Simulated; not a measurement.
Tc(SMe)(CO)5 (C₆H₃O₅STc) was relaxed with r2SCAN-D4 (def2-SVP) in these states: neutral singlet, neutral triplet. The geometries follow in no particular order.

In the def2 sets Tc takes a core potential; there is no spin–orbit coupling.

A:

```xyz
16

Tc   -0.834   -0.336   -0.042
S     0.612    1.740   -0.089
C     2.336    1.180    0.106
H     2.516    0.689    1.075
H     2.958    2.087    0.065
H     2.661    0.510   -0.706
C    -1.990   -1.893   -0.037
O    -2.665   -2.827   -0.034
C    -1.877    0.601   -1.465
O    -2.448    1.165   -2.279
C     0.352   -1.059    1.378
O     1.050   -1.442    2.202
C    -1.849    0.664    1.354
O    -2.388    1.282    2.151
C     0.408   -1.017   -1.440
O     1.158   -1.344   -2.240
```

B:

```xyz
16

Tc   -0.0560    0.9237    0.0067
S     0.0799   -1.4846    1.5332
C     0.1690   -2.7899    0.3045
H    -0.7295   -2.7421   -0.3347
H     0.2467   -3.7804    0.7733
H     1.0375   -2.6093   -0.3521
C    -0.1449    2.5449   -0.9864
O    -0.1987    3.5222   -1.5955
C     1.2165    1.6674    1.3513
O     1.9485    2.1553    2.0962
C    -1.3109   -0.0425   -1.1944
O    -2.0397   -0.5636   -1.9240
C    -1.5726    1.4219    1.2027
O    -2.4535    1.7630    1.8632
C     1.4650    0.1992   -1.0494
O     2.3426   -0.1851   -1.6947
```

Question: Judge from the bond lengths which geometry belongs to which state (an estimate).

Answer: A is the neutral singlet (Tc1–S2 2.531 Å, Tc1–C7 1.939 Å, S2–C3 1.823 Å); B is the neutral triplet (Tc1–S2 2.855 Å, Tc1–C7 1.903 Å, S2–C3 1.795 Å).

Timing: of two timed runs behind this (r2SCAN-D4/def2-SVP relaxation; inputs of 16 atoms), the shorter took 54 s of wall time and the longer 55 s, on 6 threads of Intel Xeon at 2.7 GHz. Launch command: `dft run in.yaml --threads 6 --pin off --events-out ev --progress --plain --max-ram 7833MiB`. The hosts were shared, so the times are rough. The program was a development build.
